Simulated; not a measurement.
The numbers below are computed, except where a source is named.
C4+, configuration [He]. Level of theory: Dirac Kohn-Sham, LDA (Slater exchange, Perdew-Wang correlation), spin-unpolarised, spherical densities, finite nucleus; Fermi nuclear charge, rms radius 2.4702 fm (a radial shooting solver on a logarithmic mesh with Libxc functionals).

Radial electron density D(r) = 4 pi r^2 rho(r):

```
   r/bohr * D(r) (the largest magnitude, 5.99, reaches the edge; | marks zero)
   0.0155 |  *
  0.01804 |   *
    0.021 |    *
  0.02465 |     *
  0.02869 |       *
   0.0334 |          *
  0.03889 |            *
  0.04563 |                *
  0.05312 |                    *
  0.06185 |                         *
    0.072 |                              *
  0.08449 |                                    *
  0.09836 |                                         *
   0.1145 |                                              *
   0.1333 |                                                   *
   0.1564 |                                                     *
   0.1821 |                                                      *
    0.212 |                                                    *
   0.2468 |                                               *
   0.2873 |                                         *
   0.3372 |                                *
   0.3925 |                       *
    0.457 |               *
    0.532 |         *
   0.6243 |    *
   0.7268 | *
   0.8461 |*
    0.985 *
```

D(r) has 1 maximum, at r = 0.175 bohr.

Run time: the calculation behind this took 0.03 s (wall time) on one thread (processor not recorded).
